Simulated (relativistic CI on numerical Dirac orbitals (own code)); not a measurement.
## Level scheme of Lv⁹²⁺

Calculated at this level of theory: Dirac-Coulomb-Breit CI, KLI orbitals optimised for each configuration, a model potential for QED, unscaled Slater integrals (own radial code, finite nucleus).

Configuration list (outside the closed core [Ne]): 3s²3p⁶3d⁶, 3s²3p⁵3d⁷, 3s²3p⁴3d⁸, 3s3p⁶3d⁷, 3p⁶3d⁸, 3s²3p⁶3d⁵4s, 3s3p⁵3d⁸, 3s²3p⁶3d⁵4p, 3s²3p⁶3d⁵4d, 3s²3p⁴3d⁷4s, 3s²3p⁵3d⁶4s, 3s²3p⁶3d⁵4f, 3s²3p⁶3d⁴4s², 3s²3p⁴3d⁷4p, 3s²3p⁶3d⁴4s4p, 3s²3p⁵3d⁶4p, 3s²3p⁴3d⁷4d, 3s²3p⁶3d⁵5s, 3s²3p⁵3d⁵4s², 3s²3p⁵3d⁶4d, 3s²3p⁶3d⁵5d, 3s²3p⁶3d⁵6s, 3p⁶3d⁷4p. Levels of other configurations are missing.

| No. | Configuration | Term | J | E (Ry) | % | Lifetime (s) | jj configuration (%) |
| --- | --- | --- | --- | --- | --- | --- | --- |
| 41 | 3p⁵3d⁷(2D) | ³P° | 1 | 95.267 | 33 | 5.36e-14 | 3p3/2^3 3d5/2^3 (99) |
| 42 | 3s²3p⁶3d⁶ | ³P | 1 | 127.356 | 54 | 1.66e-10 | 3d3/2 3d5/2^5 (100) |
| 43 | 3p⁵3d⁷(4F) | ⁵G° | 5 | 128.049 | 56 | 1.15e-12 | 3p3/2^3 3d3/2^3 3d5/2^4 (100) |
| 44 | 3p⁵3d⁷(4F) | ⁵G° | 6 | 128.363 | 36 | 1.36e-12 | 3p3/2^3 3d3/2^3 3d5/2^4 (100) |
| 45 | 3s²3p⁶3d⁶ | ¹G | 4 | 128.525 | 31 | 2.57e-10 | 3d3/2 3d5/2^5 (100) |
| 46 | 3p⁵3d⁷(4F) | ⁵F° | 4 | 129.263 | 29 | 4.71e-13 | 3p3/2^3 3d3/2^3 3d5/2^4 (100) |
| 47 | 3s²3p⁶3d⁶ | ¹D | 2 | 129.489 | 25 | 2.59e-10 | 3d3/2 3d5/2^5 (100) |
| 48 | 3s²3p⁶3d⁶ | ³F | 3 | 129.814 | 34 | 2.63e-10 | 3d3/2 3d5/2^5 (100) |
| 49 | 3p⁵3d⁷(4P) | ⁵D° | 3 | 129.928 | 21 | 4.42e-13 | 3p3/2^3 3d3/2^3 3d5/2^4 (100) |
| 50 | 3p⁵3d⁷(4F) | ³D° | 2 | 129.961 | 37 | 3.35e-13 | 3p3/2^3 3d3/2^3 3d5/2^4 (100) |
| 51 | 3p⁵3d⁷(2H) | ³I° | 7 | 130.004 | 100 | 1.50e-12 | 3p3/2^3 3d3/2^3 3d5/2^4 (100) |
| 52 | 3p⁵3d⁷(4P) | ⁵D° | 4 | 130.349 | 46 | 4.28e-13 | 3p3/2^3 3d3/2^3 3d5/2^4 (100) |
| 53 | 3p⁵3d⁷(4P) | ³P° | 1 | 130.474 | 56 | 3.25e-13 | 3p3/2^3 3d3/2^3 3d5/2^4 (100) |
| 54 | 3p⁵3d⁷(4P) | ⁵S° | 2 | 131.204 | 26 | 3.40e-13 | 3p3/2^3 3d3/2^3 3d5/2^4 (100) |
| 55 | 3p⁵3d⁷(2F) | ³F° | 4 | 131.263 | 32 | 1.48e-13 | 3p3/2^3 3d3/2^3 3d5/2^4 (100) |
| 56 | 3p⁵3d⁷(2H) | ³H° | 5 | 131.350 | 39 | 1.47e-13 | 3p3/2^3 3d3/2^3 3d5/2^4 (100) |
| 57 | 3p⁵3d⁷(4P) | ³D° | 3 | 131.812 | 30 | 1.13e-13 | 3p3/2^3 3d3/2^3 3d5/2^4 (100) |
| 58 | 3p⁵3d⁷(2F) | ³G° | 5 | 131.897 | 56 | 3.49e-13 | 3p3/2^3 3d3/2^3 3d5/2^4 (100) |
| 59 | 3p⁵3d⁷(2F) | ³F° | 3 | 131.903 | 38 | 2.78e-13 | 3p3/2^3 3d3/2^3 3d5/2^4 (100) |
| 60 | 3p⁵3d⁷(2H) | ³H° | 6 | 131.973 | 61 | 1.17e-13 | 3p3/2^3 3d3/2^3 3d5/2^4 (100) |
| 61 | 3p⁵3d⁷(2F) | ¹G° | 4 | 132.065 | 42 | 3.42e-13 | 3p3/2^3 3d3/2^3 3d5/2^4 (100) |
| 62 | 3p⁵3d⁷(2G) | ³F° | 2 | 133.048 | 43 | 9.85e-14 | 3p3/2^3 3d3/2^3 3d5/2^4 (100) |
| 63 | 3p⁵3d⁷(4P) | ³D° | 1 | 133.308 | 52 | 9.78e-14 | 3p3/2^3 3d3/2^3 3d5/2^4 (100) |
| 64 | 3p⁵3d⁷(2D) | ³D° | 2 | 134.407 | 45 | 1.79e-13 | 3p3/2^3 3d3/2^3 3d5/2^4 (100) |
| 65 | 3p⁵3d⁷(2H) | ³G° | 3 | 134.774 | 28 | 6.92e-14 | 3p3/2^3 3d3/2^3 3d5/2^4 (100) |
| 66 | 3p⁵3d⁷(2D) | ³P° | 0 | 134.826 | 63 | 5.75e-14 | 3p3/2^3 3d3/2^3 3d5/2^4 (100) |
| 67 | 3p⁵3d⁷(4F) | ³F° | 3 | 135.068 | 43 | 7.74e-14 | 3p3/2^3 3d3/2^3 3d5/2^4 (100) |
| 68 | 3p⁵3d⁷(2F) | ³D° | 2 | 135.080 | 24 | 6.50e-14 | 3p3/2^3 3d3/2^3 3d5/2^4 (100) |
| 69 | 3p⁵3d⁷(2H) | ³G° | 5 | 135.310 | 41 | 5.51e-14 | 3p3/2^3 3d3/2^3 3d5/2^4 (100) |
| 70 | 3p⁵3d⁷(2F) | ³F° | 4 | 135.435 | 48 | 5.74e-14 | 3p3/2^3 3d3/2^3 3d5/2^4 (100) |

Energies count from the lowest computed level; ° marks odd parity; lifetimes are radiative, by E1, M1, E2, M2 decay to levels of this space only. Percentages are summed over parent terms; the parents shown are those of the largest component, closed shells are left out there. Filled j subshells are mostly left out of the jj labels.

The mean weight of the leading LS term, summed over parents, in these 30 levels is 42 %, and that of the leading jj configuration (from the same eigenvectors) 100 %, so jj coupling describes them better and the LS labels are nominal.

At this charge energies of transitions that change n are usually good to better than 1 %, and those within a shell (Δn = 0) to a few per cent.

LS names give the leading component of a level, which can be under half, so a name can repeat, a term be missing and a line seem to break the LS rules.

Run time: the run behind this took 28 s of wall time on one thread (processor not recorded).
